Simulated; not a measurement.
The numbers below are computed, except where a source is named.
All-electron atom: Ca4+ in [Ne] 3s2 3p3.75 4f0.25 (fractional occupations, a model configuration).

Code: a radial shooting solver on a logarithmic mesh with Libxc functionals. Model: scalar-relativistic Kohn-Sham, BLYP, spin-polarised, spherical densities, point nucleus; open shells are filled with parallel spins first.

Energy parts (eV):
| part | energy |
|---|---|
| total | -18368.194 |
| kinetic | 18497.244 |
| electron-nucleus | -42700.162 |
| Hartree | 6775.317 |
| exchange-correlation | -940.592 |

Orbitals (lengths in bohr, moments of r in powers of bohr; <r^-3> diverges for s and p1/2; r(max) is where P^2 peaks):
orbital	occ.	eigenvalue (eV)	<r>	r(max)	<r^-3>
1s up	1	-4015.436	0.07684	0.05028	-
1s down	1	-4014.657	0.07683	0.05027	-
2s up	1	-475.8183	0.3638	0.2995	-
2s down	1	-475.1655	0.3636	0.2997	-
2p up	3	-396.8699	0.3268	0.2458	188.3
2p down	3	-395.9252	0.3268	0.2461	188.1
3s up	1	-101.4845	1.087	0.9640	-
3s down	1	-97.7269	1.094	0.9645	-
3p up	3	-81.2539	1.146	0.9961	24.41
3p down	0.75	-77.6684	1.159	0.9986	24.07
4f up	0.25	-17.4553	3.542	3.106	0.05849

The highest occupied level is 4f up at -17.455 eV. The density falls to 0.001 e/bohr^3 at r = 2.94 bohr. Summed over all electrons, <r^2> = 13.13 bohr^2, which gives a Langevin (diamagnetic) susceptibility term of -10.4 x 10^-6 cm^3/mol. Spin moment in Bohr magnetons: 2.5.

The run behind this needed 0.12 s of wall time on one thread (processor not recorded).
